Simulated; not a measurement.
The numbers below are computed, except where a source is named.
All-electron atom: Po III in [Hg] 6d2 (not the ground configuration).

Level of theory: scalar-relativistic Kohn-Sham, PBEsol, spin-polarised, spherical densities, finite nucleus; open shells are filled with parallel spins first (spin-orbit coupling, left out, can overturn this in heavy ions); Fermi nuclear charge, rms radius 5.5628 fm (a radial shooting solver on a logarithmic mesh with Libxc functionals).

Energy parts (hartree):
part                       energy
total                 -22177.7872
kinetic                25223.4380
electron-nucleus      -55419.5899
Hartree                 8414.5034
exchange-correlation    -396.1387

Orbitals (lengths in bohr, moments of r in powers of bohr):
orbital,occ.,eigenvalue (hartree),<r>,<1/r>,<r^2>,<r^4>
1s down,1,-3425.174,0.01554,105.1,0.0003358,3.139e-07
1s up,1,-3425.174,0.01554,105.1,0.0003358,3.139e-07
2s up,1,-618.9926,0.06541,24.72,0.005077,0.00004483
2s down,1,-618.9919,0.06541,24.72,0.005077,0.00004483
2p up,3,-528.4433,0.05968,21.54,0.004360,0.00003778
2p down,3,-528.4427,0.05968,21.54,0.004360,0.00003778
3s up,1,-150.9048,0.1688,9.158,0.03260,0.001601
3s down,1,-150.9044,0.1688,9.158,0.03260,0.001601
3p up,3,-125.1121,0.1711,8.239,0.03397,0.001806
3p down,3,-125.1118,0.1711,8.239,0.03397,0.001806
3d up,5,-99.53102,0.1551,7.718,0.02815,0.001386
3d down,5,-99.53048,0.1551,7.718,0.02815,0.001386
4s up,1,-35.76413,0.3702,3.957,0.1546,0.03438
4s down,1,-35.76346,0.3702,3.957,0.1546,0.03438
4p up,3,-27.30983,0.3955,3.545,0.1777,0.04639
4p down,3,-27.30919,0.3955,3.545,0.1777,0.04639
4d up,5,-17.75165,0.4144,3.193,0.1980,0.06133
4d down,5,-17.75090,0.4144,3.193,0.1980,0.06133
4f up,7,-7.25672,0.4290,2.814,0.2190,0.09140
4f down,7,-7.25583,0.4289,2.815,0.2190,0.09137
5s up,1,-7.20034,0.8091,1.694,0.7328,0.7663
5s down,1,-7.19750,0.8091,1.694,0.7328,0.7664
5p up,3,-4.78853,0.9198,1.456,0.9522,1.330
5p down,3,-4.78575,0.9198,1.456,0.9522,1.329
5d up,5,-2.09786,1.162,1.127,1.549,3.864
5d down,5,-2.09438,1.160,1.129,1.541,3.804
6s up,1,-1.41700,1.937,0.6656,4.200,25.71
6s down,1,-1.39682,1.914,0.6745,4.093,24.28
6p up,0,-0.92428,2.410,0.5260,6.515,62.69
6p down,0,-0.88733,2.363,0.5383,6.264,57.84
7s up,0,-0.48057,4.189,0.3059,19.51,527.6
6d up,2,-0.45538,3.566,0.3489,14.25,301.0

The highest occupied level is 6d up at -12.392 eV. The configuration is held as typed, so some empty levels lie below it. The spin density at the nucleus is -15.71 e/bohr^3 (1s -0.08, 2s -0.24, 3s -0.01, 4s 0.21, 5s -0.28, 6s -15.31). The density falls to 0.001 e/bohr^3 at r = 4.87 bohr.

Cost: the run behind this took 0.31 s (wall time) on one thread (processor not recorded).
